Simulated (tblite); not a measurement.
Parent: `[CH3:1][S:2][c:3]1[cH:4][cH:5][n:6][n:7][n:8]1` with C1–S2–C3–C4 180°, C4H5N3S.

The geometries are computed with GFN2-xTB (gas phase). One conformer each, not checked by frequencies here.

```json
{"coordinate of the parent": "C1–S2", "value": "1.813 Å"}
{"coordinate of the parent": "S2–C3", "value": "1.738 Å"}
{"coordinate of the parent": "C3–C4", "value": "1.402 Å"}
{"coordinate of the parent": "C4–C5", "value": "1.380 Å"}
{"coordinate of the parent": "C5–N6", "value": "1.334 Å"}
{"coordinate of the parent": "N6–N7", "value": "1.283 Å"}
{"coordinate of the parent": "N7–N8", "value": "1.289 Å"}
{"coordinate of the parent": "C3–N8", "value": "1.334 Å"}
{"coordinate of the parent": "C1–S2–C3", "value": "100.3°"}
{"coordinate of the parent": "S2–C3–C4", "value": "121.3°"}
{"coordinate of the parent": "S2–C3–N8", "value": "118.2°"}
{"coordinate of the parent": "C4–C3–N8", "value": "120.5°"}
{"coordinate of the parent": "C3–C4–C5", "value": "114.7°"}
{"coordinate of the parent": "C4–C5–N6", "value": "121.4°"}
{"coordinate of the parent": "C5–N6–N7", "value": "120.1°"}
{"coordinate of the parent": "N6–N7–N8", "value": "123.1°"}
{"coordinate of the parent": "C3–N8–N7", "value": "120.3°"}
```

Q: How does the shared frame change in `[CH3:1][S:2][c:3]1[cH:4][c:5]([C:6]([F:7])([F:8])[F:9])[n:10][n:11][n:12]1` with C1–S2–C3–C4 180°, C5H4F3N3S? Atoms pair as C1 = C1, S2 = S2, C3 = C3, C4 = C4, C5 = C5, N6 = N10, N7 = N11, N8 = N12 (parent first).

A: 
```json
{"parent": "C1–S2", "relative": "C1–S2", "value in the relative": "1.813 Å", "change": "0.000"}
{"parent": "S2–C3", "relative": "S2–C3", "value in the relative": "1.727 Å", "change": "-0.011"}
{"parent": "C3–C4", "relative": "C3–C4", "value in the relative": "1.407 Å", "change": "+0.005"}
{"parent": "C4–C5", "relative": "C4–C5", "value in the relative": "1.378 Å", "change": "-0.002"}
{"parent": "C5–N6", "relative": "C5–N10", "value in the relative": "1.338 Å", "change": "+0.004"}
{"parent": "N6–N7", "relative": "N10–N11", "value in the relative": "1.282 Å", "change": "-0.001"}
{"parent": "N7–N8", "relative": "N11–N12", "value in the relative": "1.284 Å", "change": "-0.005"}
{"parent": "C3–N8", "relative": "C3–N12", "value in the relative": "1.337 Å", "change": "+0.003"}
{"parent": "C1–S2–C3", "relative": "C1–S2–C3", "value in the relative": "100.3°", "change": "0.0"}
{"parent": "S2–C3–C4", "relative": "S2–C3–C4", "value in the relative": "121.3°", "change": "0.0"}
{"parent": "S2–C3–N8", "relative": "S2–C3–N12", "value in the relative": "118.5°", "change": "+0.3"}
{"parent": "C4–C3–N8", "relative": "C4–C3–N12", "value in the relative": "120.2°", "change": "-0.3"}
{"parent": "C3–C4–C5", "relative": "C3–C4–C5", "value in the relative": "114.1°", "change": "-0.6"}
{"parent": "C4–C5–N6", "relative": "C4–C5–N10", "value in the relative": "122.2°", "change": "+0.8"}
{"parent": "C5–N6–N7", "relative": "C5–N10–N11", "value in the relative": "119.6°", "change": "-0.5"}
{"parent": "N6–N7–N8", "relative": "N10–N11–N12", "value in the relative": "123.1°", "change": "0.0"}
{"parent": "C3–N8–N7", "relative": "C3–N12–N11", "value in the relative": "120.8°", "change": "+0.5"}
```

Of the parent's bonds, S2–C3 changes most (-0.011 Å). Bonds of the relative outside the shared frame: C5–C6 1.512, C6–F7 1.343, C6–F8 1.340, C6–F9 1.333 Å. Point group Cs → C1.

Run time: one of the runs behind this, the GFN2-xTB geometry optimisation (13 atoms in its input), took 0.24 s (wall time) on one thread of Intel Xeon Platinum 8488C, with a peak memory of 0.18 GiB. The host was shared, so the time is rough.
